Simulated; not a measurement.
Effect of the nuclear size on neutral copernicium, [Rn] 5f14 6d10 7s2. All-electron calculation, Dirac Kohn-Sham, exchange-only LDA, spin-unpolarised, spherical densities, finite nucleus; Fermi nuclear charge, rms radius 6.07 fm. Program: a radial shooting solver on a logarithmic mesh with Libxc functionals. The rms radius is varied about that value; shifts are against it.

| rms radius (fm) | total energy shift (eV) | density at nucleus (e/bohr^3) | 1s1/2 shift (meV) | 2s1/2 shift (meV) | 6s1/2 shift (meV) | 6p1/2 shift (meV) | 7s1/2 shift (meV) | 6d5/2 shift (meV) | 7p1/2 (empty) shift (meV) |
|---|---|---|---|---|---|---|---|---|---|
| 5.1001 | -810 | 4.093e+07 | -288000 | -61500 | -307 | -40.0 | -29.8 | 12.1 | 1.36 |
| 5.513 | -467 | 3.808e+07 | -166000 | -35400 | -177 | -23.1 | -17.2 | 6.99 | 0.781 |
| 6.0716 | 0 | 3.482e+07 | 0.000 | 0.000 | 0.000 | 0.000 | 0.000 | 0.000 | 0.000 |
| 6.3509 | 235 | 3.339e+07 | 83600 | 17800 | 88.7 | 11.7 | 8.61 | -3.51 | -0.391 |
| 7.1645 | 923 | 2.985e+07 | 329000 | 69900 | 348 | 46.1 | 33.8 | -13.8 | -1.53 |

Slopes of the eigenvalues against <r^2> in GHz/fm^2, as finite differences over the two radii next to the reference (eigenvalue slopes, not the field-shift constants of lines): 1s1/2 6080000, 2s1/2 1290000, 6s1/2 6460, 6p1/2 847, 7s1/2 627, 6d5/2 -255, 7p1/2 (empty) -28.5.

Run times: 5 timed runs behind this needed 0.21 s of wall time each, on one thread (processor not recorded).
